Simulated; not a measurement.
The numbers below are computed, except where a source is named.
All-electron atom: Rf III in [Rn] 5f14 7s2.

Level of theory: scalar-relativistic Kohn-Sham, LB94 model potential, spin-polarised, spherical densities, finite nucleus; Fermi nuclear charge, rms radius 5.95 fm (estimated from 0.836 A^(1/3) + 0.57 fm) (a radial shooting solver on a logarithmic mesh with Libxc functionals).

Energy parts (hartree):
part                    energy
kinetic             48225.3526
electron-nucleus  -100084.0647
Hartree             13989.2920
(The LB94 potential has no energy functional, so no total or exchange-correlation energy is given.)

Orbitals (lengths in bohr, moments of r in powers of bohr; <r^-3> diverges for s and p1/2; r(max) is where P^2 peaks; r(90%) holds 90 % of the orbital's charge):
| orbital | occ. | eigenvalue (hartree) | r(90%) | <r> | r(max) | <r^-3> |
|---|---|---|---|---|---|---|
| 1s | 2 | -5811.555 | 0.0211 | 0.01122 | 0.006344 | - |
| 2s | 2 | -1143.670 | 0.0740 | 0.04704 | 0.03942 | - |
| 2p | 6 | -901.4309 | 0.0750 | 0.04569 | 0.03517 | 82140 |
| 3s | 2 | -300.6329 | 0.180 | 0.1220 | 0.1128 | - |
| 3p | 6 | -235.2157 | 0.194 | 0.1293 | 0.1189 | 20920 |
| 3d | 10 | -188.9654 | 0.183 | 0.1185 | 0.09796 | 2039 |
| 4s | 2 | -82.68736 | 0.374 | 0.2615 | 0.2503 | - |
| 4p | 6 | -61.50961 | 0.414 | 0.2875 | 0.2741 | 5828 |
| 4d | 10 | -43.90362 | 0.436 | 0.2966 | 0.2766 | 530.7 |
| 4f | 14 | -26.55323 | 0.434 | 0.2844 | 0.2349 | 124.0 |
| 5s | 2 | -20.27680 | 0.738 | 0.5233 | 0.5032 | - |
| 5p | 6 | -13.33870 | 0.850 | 0.5990 | 0.5686 | 1573 |
| 5d | 10 | -7.19694 | 0.997 | 0.6881 | 0.6317 | 120.9 |
| 5f | 14 | -1.61448 | 1.46 | 0.9314 | 0.7420 | 16.56 |
| 6s | 2 | -3.83569 | 1.61 | 1.132 | 1.041 | - |
| 6p | 6 | -2.18290 | 2.05 | 1.427 | 1.274 | 255.1 |
| 6d | 0 | -0.90112 | 3.17 | 2.122 | 1.764 | 10.12 |
| 6f | 0 | -0.31986 | 7.37 | 5.014 | 4.413 | 0.2503 |
| 7s | 2 | -0.94574 | 3.88 | 2.722 | 2.453 | - |
| 7p | 0 | -0.63614 | 5.11 | 3.594 | 3.275 | 36.29 |

The highest occupied level is 7s at -25.735 eV. The electron density at the nucleus is 1.955e+07 e/bohr^3 (large components only). Summed over all electrons, <r^2> = 59.39 bohr^2, which gives a Langevin (diamagnetic) susceptibility term of -47 x 10^-6 cm^3/mol.

The run behind this took 16 s (wall time) on one thread (processor not recorded).
